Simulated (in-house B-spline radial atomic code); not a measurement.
Inner levels of livermorium as electrons are removed. A shift is the extra binding of the orbital against the neutral atom ([Rn] 5f14 6d10 7s2 7p4). The density at the nucleus is averaged over the nuclear charge. Computed with a radial B-spline atomic code at the basis-set limit: Dirac-Hartree-Fock, average of the configuration, finite nuclei.

For ions that NIST doesn't list, the configuration is carried over from the isoelectronic series.

```tsv
ion	configuration	shift of 1s1/2 (eV)	radius of 1s1/2 (bohr)	Σ<r²> (bohr²)	change of density at nucleus (bohr⁻³)
Lv89+	[Ar] 3d9	7494.04	0.0091488	0.21934	-715673
Lv90+	[Ar] 3d8	7796.58	0.0091488	0.20625	-698878
Lv91+	[Ar] 3d7	?	?	?	?
Lv92+	[Ar] 3d6	8409.49	0.0091489	0.18081	-664634
Lv93+	[Ar] 3d5	8719.89	0.0091489	0.16844	-647185
Lv94+	[Ar] 3d4	9032.9	0.009149	0.1563	-629516
Lv95+	[Ar] 3d3	9348.55	0.009149	0.14437	-611626
Lv96+	[Ar] 3d2	9666.83	0.0091491	0.13267	-593516
Lv97+	[Ar] 3d1	9987.75	0.0091491	0.12117	-575183
Lv98+	[Ne] 3s2 3p6	?	?	?	?
Lv99+	[Ne] 3s2 3p5	10691	0.0091479	0.097016	-611913
Lv100+	[Ne] 3s2 3p4	11073.3	0.0091466	0.084315	-668003
Lv101+	[Ne] 3s2 3p3	?	?	?	?
Lv102+	[Ne] 3s2 3p2	11845.7	0.009144	0.059408	-782654
Lv103+	[Ne] 3s2 3p1	12235.8	0.0091427	0.047198	-841238
Lv104+	[Ne] 3s2	12628.5	0.0091413	0.035146	-900676
Lv105+	[Ne] 3s1	13035.8	0.0091405	0.0247	-1.82461e+06
Lv106+	[He] 2s2 2p6	13445.6	0.0091395	0.014367	-2.76037e+06
Lv107+	[He] 2s2 2p5	14380.8	0.0091341	0.012472	-2.96639e+06
Lv108+	[He] 2s2 2p4	15323.1	0.0091286	0.010614	-3.17605e+06
Lv109+	[He] 2s2 2p3	16272.4	0.0091231	0.0087902	-3.38942e+06
Lv110+	[He] 2s2 2p2	17229	0.0091175	0.0070011	-3.60658e+06
Lv111+	[He] 2s2 2p1	18192.6	0.0091118	0.0052457	-3.82761e+06
Lv112+	[He] 2s2	19163.4	0.0091061	0.0035235	-4.05257e+06
Lv113+	[He] 2s1	20133.1	0.0091053	0.0018726	-7.55414e+06
Lv114+	1s2	21108.9	0.0090996	0.00024436	-1.11078e+07
Lv115+	1s1	24070	0.0090501	0.00012086	-2.60213e+07
```

**Question.** Fill in the row of Lv91+.

**Answer.** shift of 1s1/2 (eV): 8101.73; radius of 1s1/2 (bohr): 0.0091488; Σ<r²> (bohr²): 0.19341; change of density at nucleus (bohr⁻³): -681865.

**Question.** Fill in the row of Lv98+.

**Answer.** shift of 1s1/2 (eV): 10311.3; radius of 1s1/2 (bohr): 0.0091491; Σ<r²> (bohr²): 0.10988; change of density at nucleus (bohr⁻³): -556628.

**Question.** Fill in the row of Lv101+.

**Answer.** shift of 1s1/2 (eV): 11458.2; radius of 1s1/2 (bohr): 0.0091453; Σ<r²> (bohr²): 0.07178; change of density at nucleus (bohr⁻³): -724912.

Cost: 28 timed runs behind this needed 0.11 to 2.6 s of wall time each (median 0.43 s), on one thread (processor not recorded).
